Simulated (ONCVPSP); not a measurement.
**xenon: excitation energies, all-electron against ONCV**

| Item | Value |
| --- | --- |
| Element | xenon (Xe) |
| Generator | ONCVPSP 4.0.1 |
| Type | optimised norm-conserving Vanderbilt (ONCV) |
| Functional | PBE |
| Relativity | fully relativistic |
| Frozen core | [Kr] |
| Valence charge | 18 |
| Reference configuration | 4d10 5s2 5p6 |
| Partial waves | 5s: rc 1.40 bohr, ncon 4, nbas 7, qcut 4.6 1/bohr, 2 projectors, debl 2.1 Ha; 5p: rc 1.85 bohr, ncon 4, nbas 7, qcut 4 1/bohr, 2 projectors, debl 1.1 Ha; 4d: rc 0.95 bohr, ncon 5, nbas 8, qcut 10.1 1/bohr, 2 projectors, debl 0.4 Ha |
| Local potential | polynomial inside 0.80 bohr (lpopt 1, dvloc0 -1 Ha) |
| Core correction | polynomial model core, fcfact 0.3 |

Open shells are filled in proportion to 2j + 1.

In the d channel the program set the typed energies aside and used -2.150, 0.250 Ha (j = l + 1/2; the other j can differ).

Energies are relative to the spin-unpolarised reference configuration 4d10 5s2 5p6; without spin polarisation the order of configurations can differ from experiment.

```tsv
valence configuration	charge	ΔE all-electron (eV)	error AE − PS (meV)
4d10 5s2 5p5	+1	12.570	+0.2
4d10 5s2 5p4	+2	34.356	+1.9
4d10 5s2 5p3	+3	66.118	+8.0
4d10 5s1 5p6	+1	24.657	-1.7
```

Levels in the configuration 4d10 5s2 5p4:

```json
{"level": "4d j=5/2", "all-electron (eV)": "-79.772", "pseudo (eV)": "-79.626"}
{"level": "4d j=3/2", "all-electron (eV)": "-81.764", "pseudo (eV)": "-81.609"}
{"level": "5s j=1/2", "all-electron (eV)": "-39.272", "pseudo (eV)": "-39.264"}
{"level": "5p j=3/2", "all-electron (eV)": "-26.148", "pseudo (eV)": "-26.145"}
{"level": "5p j=1/2", "all-electron (eV)": "-27.687", "pseudo (eV)": "-27.683"}
```

Note: ghosts flagged at negative energy: s at -167.2 eV, p3/2 at -76.6 eV, p1/2 at -68.5 eV; GHOST(+) flagged for s at 308.7 eV. A true bound ghost makes a file unfit for plane-wave use.

Run time: the ONCVPSP run behind this took 6.6 s on one thread (processor not recorded).
